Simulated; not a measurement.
Consider the isomerisation: `FC1=CC(F)C1(F)F` → `C=C(F)C(F)=C(F)F`.

Calculated with an electronic-structure code (gas phase, PBE0-D4/def2-TZVP geometries, no zero-point term in ΔE). CBS: MP2 limit from def2 TZ/QZ plus the TZ coupled-cluster correction, frozen cores. DFT in def2-TZVPP. One conformer a species, not always the lowest.

```csv
species,BHLYP energy (Eh)
`FC1=CC(F)C1(F)F`,-552.92710
`C=C(F)C(F)=C(F)F`,-552.92360
```

Problem. Work out ΔE.

Solution. ΔE = (-552.92360) − (-552.92710) = 0.00350 Eh = +2.2 kcal/mol. CCSD(T)/CBS gives +5.4 kcal/mol.

Largest T1 diagnostic among the species: 0.013.

From PBE to PBE0 (25 % exact exchange), in def2-TZVPP and without D4, ΔE moves by +3.1 kcal/mol. In def2-TZVPP, CCSD(T) changes the Hartree–Fock value by +0.7 kcal/mol (the triples alone add −0.5 kcal/mol) and MP2 changes it by +2.6 kcal/mol.

Wall-clock times of runs on species here: CCSD(T)/def2-TZVPP single point (2 runs), 5.9 to 9.8 min each. They ran on 4 to 8 threads of Arm Neoverse V1 or Arm Neoverse V2. Shared hosts; development build.
